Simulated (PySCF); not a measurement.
Job file and geometry (Å, from GFN2-xTB) of an NMR shielding run on SMILES C1B[C@@H]([SiH2]C#C)BNC1, C5H11B2NSi, GIAO PBE0/pcSseg-1 NMR shielding, non-relativistic, gas phase in PySCF 2.14.0, density-fitted response routines; density fitting, a coarse starting grid and PySCF grid level 2 are the driver's defaults:

```
$ OMP_NUM_THREADS=1 python probes_run.py task.json out

{"job": {"kind": "nmr", "xc": "PBE0", "basis": "pcSseg-1"}, "charge": 0, "multiplicity": 1}
C      4.337693     0.178868    -0.209409
C      3.193861    -0.052914     0.079604
Si     1.429150    -0.431826     0.501031
C      0.407618    -0.162582    -1.104038
B     -0.277925     1.222581    -0.999434
C     -1.665561     1.296629    -0.241074
C     -2.071116    -0.019173     0.435837
N     -1.838624    -1.148929    -0.447337
B     -0.691161    -1.296924    -1.203991
H      5.339321     0.383750    -0.460372
H      1.370598    -1.829531     0.964081
H      1.064051     0.451356     1.624109
H      1.138506    -0.220114    -1.914825
H      0.152350     2.191616    -1.505307
H     -1.693312     2.097304     0.501975
H     -2.430888     1.557965    -0.980127
H     -3.127022     0.004441     0.725076
H     -1.479436    -0.145393     1.353760
H     -2.581845    -1.828787    -0.452999
H     -0.581406    -2.237657    -1.898687
```

Problem. Write the output of this run.

Solution. 
```
coarse grid: 17112 points
cycle   1  E = -590.4025370296  dE =  1.005e+00  |g| = 5.815e-01  |ddm| = 4.054e+00
cycle   2  E = -590.3811857037  dE =  2.135e-02  |g| = 6.511e-01  |ddm| = 1.237e+00
cycle   3  E = -590.4894520551  dE = -1.083e-01  |g| = 1.008e-01  |ddm| = 6.875e-01
cycle   4  E = -590.4909790539  dE = -1.527e-03  |g| = 6.324e-02  |ddm| = 1.124e-01
cycle   5  E = -590.4919238091  dE = -9.448e-04  |g| = 1.901e-02  |ddm| = 5.384e-02
cycle   6  E = -590.4920115865  dE = -8.778e-05  |g| = 4.187e-03  |ddm| = 1.789e-02
cycle   7  E = -590.4920154861  dE = -3.900e-06  |g| = 1.086e-03  |ddm| = 3.915e-03
final grid: 160472 points
cycle   8  E = -590.5409625729  dE = -5.255e-05  |g| = 8.417e-03  |ddm| = 4.071e-02
cycle   9  E = -590.5409536775  dE =  8.895e-06  |g| = 1.036e-02  |ddm| = 1.777e-02
cycle  10  E = -590.5409813814  dE = -2.770e-05  |g| = 8.711e-04  |ddm| = 9.755e-03
cycle  11  E = -590.5409815020  dE = -1.206e-07  |g| = 5.079e-04  |ddm| = 1.034e-03
cycle  12  E = -590.5409815609  dE = -5.889e-08  |g| = 1.657e-04  |ddm| = 4.303e-04
cycle  13  E = -590.5409815676  dE = -6.724e-09  |g| = 4.251e-05  |ddm| = 1.472e-04
cycle  14  E = -590.5409815680  dE = -3.779e-10  |g| = 1.290e-05  |ddm| = 3.787e-05
converged SCF energy = -590.5409815680

GIAO shielding tensors (ppm)
atom      isotropic    diamagn.    paramagn.     s11        s22        s33       span
  0 C       83.142     260.495    -177.353     -1.547      3.613    247.360    248.908
  1 C       98.198     258.100    -159.902     -3.237      7.836    289.995    293.232
  2 Si     436.764     879.287    -442.523    402.589    445.099    462.605     60.016
  3 C      152.883     259.278    -106.395    113.565    147.842    197.243     83.678
  4 B       17.875     190.418    -172.544    -56.630    -14.192    124.446    181.075
  5 C      152.216     252.410    -100.194    134.282    154.240    168.125     33.843
  6 C      142.764     246.090    -103.326    124.197    140.128    163.968     39.770
  7 N      132.371     320.247    -187.875     26.138    162.812    208.163    182.025
  8 B       63.990     195.916    -131.925     23.531     49.302    119.138     95.608
  9 H       29.773      32.922      -3.150     24.707     24.749     39.861     15.153
 10 H       27.242      28.243      -1.001     22.997     26.934     31.796      8.799
 11 H       27.227      29.193      -1.966     22.638     27.743     31.299      8.660
 12 H       28.834      32.436      -3.602     25.379     27.821     33.302      7.923
 13 H       23.821      30.200      -6.379     19.178     25.555     26.732      7.554
 14 H       29.941      30.571      -0.630     26.023     27.921     35.879      9.856
 15 H       30.263      29.501       0.762     25.336     28.754     36.697     11.361
 16 H       28.405      29.019      -0.614     23.312     27.943     33.961     10.648
 17 H       28.598      31.489      -2.891     24.930     27.215     33.649      8.719
 18 H       26.744      30.190      -3.445     20.834     26.017     33.382     12.548
 19 H       26.625      30.257      -3.632     25.010     26.793     28.073      3.063
```

Size and cost of the density-fitted run: 215 basis functions, 57 s wall time on 1 thread of an Arm Neoverse V1, shared host; peak memory 1 GiB.
